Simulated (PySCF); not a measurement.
Finite-field polarisability of K⁻ (potassium, charge -1)

[Ar] 4s2, closed-shell 1S. Computed with PySCF 2.14 in aug-cc-pVTZ-X2C (7s6p4d2f, 59 functions), with the spin-free X2C one-electron Hamiltonian (Gaussian nucleus). Frozen: [Ar]. Energy changes in a uniform field (μhartree):

```tsv
axis	F (au)	HF	MP2	CCSD	CCSD(T)
x	0.00033	-102.025	-90.136	-83.748	-83.748
x	0.00066	-412.699	-365.862	-339.021	-339.021
```

(1) Derive α along x at CCSD(T) from the two fields.

(2) And the mean polarisability at each level?

The polarisability of an anion needs two sets of diffuse s and p functions; this basis lacks them, so these values show the method and not the converged property.

Answers

(1) With ΔE = −αF²/2 − γF⁴/24, α = −(16 ΔE(F) − ΔE(2F))/(6F²) = 1532 bohr³.

(2) HF 1867, MP2 1647, CCSD 1532, CCSD(T) 1532 bohr³.
